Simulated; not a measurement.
Consider the redistribution: `BC(F)[SiH2][SiH3]` + `C=C(F)[SiH3]` → `C=C([SiH3])[SiH2][SiH3]` + `BC(F)F`.

Calculated with an electronic-structure code (gas phase, PBE0-D4/def2-TZVP geometries, no zero-point term in ΔE). CBS: MP2 limit from def2 TZ/QZ plus the TZ coupled-cluster correction, frozen cores. One conformer a species, not always the lowest.

```tsv
species	SCS-MP2/def2-QZVPP energy (Eh)
`BC(F)[SiH2][SiH3]`	-745.44244
`C=C(F)[SiH3]`	-467.84099
`C=C([SiH3])[SiH2][SiH3]`	-949.20499
`BC(F)F`	-264.08734
```

(1) Work out ΔE.

Largest T1 diagnostic among the species: 0.014.

Answers

(1) ΔE = (-949.20499) + (-264.08734) − (-745.44244) − (-467.84099) = -0.00890 Eh = -0.24 eV. CCSD(T)/CBS gives -0.16 eV.

From PBE to PBE0 (25 % exact exchange), in def2-TZVPP and without D4, ΔE moves by −0.12 eV. The D4 term adds −0.06 eV with B3LYP and −0.04 eV with PBE0; it sums over pairs of atoms, weighted by their polarisabilities, and B3LYP, whose exchange is more repulsive, gets the larger term. In def2-TZVPP, CCSD(T) changes the Hartree–Fock value by +0.20 eV (the triples alone add +0.03 eV) and MP2 changes it by +0.16 eV.

B3LYP here is the variant with VWN-RPA as its local correlation; programs differ in this.

Wall times of runs on species here: PBE0-D4/def2-TZVP vibrational analysis (2 runs), 67 to 94 s each. They ran on 2 threads of Arm Neoverse V1 or Arm Neoverse V2. Shared hosts; development build.
